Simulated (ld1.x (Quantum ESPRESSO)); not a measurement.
## Building the TM potential for No (Z = 102) (PBE, fully relativistic).

```
Element                 : No (Z = 102)
Generator               : ld1.x (Quantum ESPRESSO) 7.5
Type                    : norm-conserving Troullier–Martins (Kleinman–Bylander form)
Functional              : PBE
Relativity              : fully relativistic
Frozen core             : [Xe] 4f14 5d10 5f13
Valence charge          : 11
Reference configuration : 6s2 6p6 6d1 7s1.5 7p0 (charge +0.5)
Partial waves           : 6s (bound): rc 1.40 bohr; 6d (bound): rc 3.45 bohr; 6p (bound): rc 2.50 bohr
Local potential         : the p channel
Core correction         : a·sin(br)/r model core inside 1.05 bohr
```

Open shells are filled in proportion to 2j + 1 (rel_dist='average').

Occupied shells without a wave of their own: 7s. They enter only through the test configuration that unscreens the potential, and ld1.x also counts them in the model core charge.

Q: Does the generator finish with these settings?

A: No. ld1.x (Quantum ESPRESSO) 7.5 stopped with "run_pseudo: Errors in PS-KS equation": the pseudo-atom solver did not find the valence states with the expected number of nodes, which is the usual sign of a ghost state. Before that it printed "Warning: n=2, l=0 expected 1 nodes, found 2".

Run time: the run behind this lasted 1.1 s of wall time on one thread (processor not recorded).
